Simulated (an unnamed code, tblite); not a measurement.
Removing an electron: (Me2Ga-mu-SMe)2 (C₆H₁₈Ga₂S₂). Charge 0, multiplicity 1. Geometry: PBE-D4/def2-SVP. The unnamed code, gas phase; energy differences of separate SCF runs; the oxidised species was run as a doublet alone.

```csv
atom,x (Å),y (Å),z (Å)
Ga1,-1.476,0.577,-0.470
C2,-1.474,2.042,-1.808
C3,-3.035,-0.302,0.385
S4,-0.017,-1.164,-1.343
C5,-0.811,-2.710,-0.750
Ga6,1.475,-0.571,0.485
C7,3.069,0.272,-0.341
C8,1.410,-2.029,1.828
S9,0.038,1.201,1.328
C10,0.839,2.724,0.687
H11,-2.171,1.794,-2.634
H12,-1.806,3.000,-1.356
H13,-0.468,2.195,-2.248
H14,-2.727,-0.956,1.225
H15,-3.722,0.469,0.789
H16,-3.601,-0.916,-0.346
H17,-0.087,-3.540,-0.856
H18,-1.125,-2.631,0.307
H19,-1.695,-2.916,-1.381
H20,3.644,0.862,0.402
H21,3.739,-0.514,-0.745
H22,2.791,0.943,-1.177
H23,1.746,-2.993,1.395
H24,2.080,-1.783,2.677
H25,0.387,-2.167,2.233
H26,1.744,2.926,1.291
H27,1.123,2.621,-0.376
H28,0.131,3.567,0.798
```

The xTB rows come from tblite. HOMO above LUMO, or a gap near zero within one spin, warns that the state may not be the lowest or that an electron is smeared out.

| level | −HOMO (eV) | vertical IE (eV) | −LUMO (eV) | HOMO–LUMO gap (eV) |
| --- | --- | --- | --- | --- |
| GFN2-xTB | 10.22 | 12.37 | 5.60 | 4.63 |
| PBE0-D4/def2-SVP | 6.97 | 8.55 | -0.27 | 7.24 |

(1) Estimate the rows for GFN1-xTB, PBE-D4/def2-SVP.

Results:

(1) 
```
          level  −HOMO (eV)  vertical IE (eV)  −LUMO (eV)  HOMO–LUMO gap (eV)                                     remarks
       GFN1-xTB       10.68             12.81        5.50                5.18                                           –
PBE-D4/def2-SVP        5.76              8.04        0.55                5.20  gap within one spin near zero (+1 doublet)
```

Relaxing the oxidised species (PBE-D4/def2-SVP) changes its energy by -0.38 eV at PBE-D4/def2-SVP, so the adiabatic ionisation energy to this nearest minimum is 7.66 eV. At PBE0-D4/def2-SVP it is 8.03 eV.    Raw xTB energy differences between charge states are shifted by several eV; the methods need an empirical correction for them.

Wall-clock times with 28 atoms in the input: PBE-D4/def2-SVP single point in the unnamed code (3 runs), 8.5 to 21 s each on 4 threads; PBE0-D4/def2-SVP single point in the unnamed code (2 runs), 14 to 50 s each on 4 threads. They ran on Arm Neoverse V1. The hosts were shared with other jobs. The unnamed code was a development build.
